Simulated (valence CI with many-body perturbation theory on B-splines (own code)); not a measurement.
## At³⁴⁺: calculated level list

Calculated by configuration interaction combined with many-body perturbation theory (CI+MBPT): five valence electrons over a frozen Dirac-Fock core [Kr] 4d10, radial functions for each j: 7 s, 7 p, 7 d, 7 f, 4 g, 2 h, with the one-electron correlation potential Σ1 (screened to all orders), the two-electron term Σ2, the three-electron term Σ3, Breit, model QED; selected single and double excitations, second order for the rest, scaled by the run's own slope (own B-spline code, finite nucleus).

No measured spectrum was set against this ion. As an estimate, large intervals hold to a few tenths of a per cent, small ones and those within an open d or f shell to about a per cent. Among the levels kept, up to 960 cm⁻¹ of a level comes from second order outside the variational space, and about a tenth of that is noise between levels of different J, which matters for small intervals. Only levels of the ground parity were solved; by the run's estimate the other parity begins above the list, which can be wrong where configurations are misplaced.

Levels 181 to 194 of 194, with energies above the lowest level, 4f⁵ ⁴G°_5/2 [a]. "Leading %" is the weight of the configuration and term that name the level; weights of strongly mixed levels are sums over their largest components and can fall short. In the jj column 3d3/2^4 stands for four electrons in 3d with j = 3/2.

```tsv
No.	Configuration	Term	J	E (eV)	Leading %	Second component	Leading jj
181	4f⁵	²H°	11/2	51.615	49	24 % 4f⁵ ²I°	4f5/2 4f7/2^4 (46 %)
182	4f⁵	²F°	5/2	51.741	35	23 % 4f⁵ ⁴G°	4f5/2 4f7/2^4 (56 %)
183	4f⁵	²D°	3/2	52.617	59	16 % 4f⁵ ⁴F°	4f5/2 4f7/2^4 (56 %)
184	4f⁵	²G°	7/2	54.004	49	25 % 4f⁵ ²F°	4f5/2 4f7/2^4 (34 %)
185	4f⁵	²K°	13/2	54.355	74	19 % 4f⁵ ²I°	4f5/2 4f7/2^4 (73 %)
186	4f⁵	²F°	5/2	55.181	79	9 % 4f⁵ ²D°	4f5/2^3 4f7/2^2 (36 %)
187	4f⁵	²G°	9/2	55.504	56	39 % 4f⁵ ²H°	4f5/2^2 4f7/2^3 (47 %)
188	4f⁵	²F°	7/2	56.291	66	24 % 4f⁵ ²G°	4f5/2 4f7/2^4 (59 %)
189	4f⁵	²D°	5/2	56.812	42	37 % 4f⁵ ²F°	4f7/2^5 (33 %)
190	4f⁵	²P°	3/2	57.138	74	23 % 4f⁵ ²D°	4f5/2^2 4f7/2^3 (67 %)
191	4f⁵	²G°	7/2	58.457	55	32 % 4f⁵ ²F°	4f5/2 4f7/2^4 (34 %)
192	4f⁵	²P°	1/2	58.990	96	4 % 4f⁵ ⁴D°	4f5/2 4f7/2^4 (68 %)
193	4f⁵	²H°	9/2	59.876	48	47 % 4f⁵ ²G°	4f5/2 4f7/2^4 (57 %)
194	4f⁵	²H°	11/2	60.211	94		4f5/2^2 4f7/2^3 (59 %)
```

Names give the largest LS component (configuration and term), which can be under half, so a name can repeat, a term be missing and a line seem to break the LS rules; names also repeat where a configuration has a term twice.

Time and hardware: the run behind this took 6.6 min on one thread of Intel Xeon at 2.3 GHz. The host was shared with other jobs.
